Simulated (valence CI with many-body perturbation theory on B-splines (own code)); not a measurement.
## Ac²⁶⁺: calculated level list

Computed by configuration interaction combined with many-body perturbation theory (CI+MBPT): three valence electrons over a frozen Dirac-Fock core [Kr] 4d10 4f14, a basis of 11 s, 11 p, 10 d, 8 f, 5 g, 2 h functions for each j, with the one-electron correlation potential Σ1, the two-electron term Σ2, the three-electron term Σ3, Breit, model QED; selected CI, second order for the rest, scaled by the run's own slope (own B-spline code, finite nucleus).

No measured spectrum was set against this ion. As an estimate, large intervals hold to a few tenths of a per cent, small ones and those within an open d or f shell to about a per cent. The list stops below the first excitations out of the core.

Levels 1 to 7 of 7, with energies above the lowest level, (5s^2 5p1/2) J=1/2. "Leading %" is the weight of the configuration and term that name the level; weights of strongly mixed levels are sums over their largest components and can fall short. In the jj column 3d3/2^4 stands for four electrons in 3d with j = 3/2. Lifetimes count E1, E2, E3, M1 and M2 decay at the calculated energies, and are blank where another channel may lead or the interval is too uncertain; long ones can be off by a factor of two.

```tsv
No.	Configuration	Term	J	E (cm⁻¹)	Leading %	Lifetime	Leading jj	Second component
1	5s2.5p	2P°	1/2	0	100		5s^2 5p1/2 (100 %)	
2	5s2.5p	2P°	3/2	452280	99	1.09 μs	5s^2 5p3/2 (99 %)	
3	5s.5p2	4P	1/2	487470	57	52.7 ps	5s 5p1/2^2 (98 %)	28 % 5s.5p2 2S
4	5s.5p2	4P	3/2	880150	91	301 ps	5s 5p1/2 5p3/2 (99 %)	7 % 5s.5p2 2D
5	5s.5p2	2D	5/2	918870	58	113 ps	5s 5p1/2 5p3/2 (98 %)	41 % 5s.5p2 4P
6	5s.5p2	2D	3/2	970150	64	4.56 ps	5s 5p1/2 5p3/2 (96 %)	31 % 5s.5p2 2P
7	5s.5p2	2P	1/2	978080	70	2.61 ps	5s 5p1/2 5p3/2 (97 %)	27 % 5s.5p2 4P
```

The ionisation energy to 5s2 1S_0 of the next ion comes out as 802.25 eV (NIST: 820 ± 40 eV (theoretical)). All 7 levels together are meant to be complete up to 1044500 cm⁻¹.

Run time: the calculation behind this took 1.7 min on one thread of Arm Neoverse V2. The host was shared with other jobs.
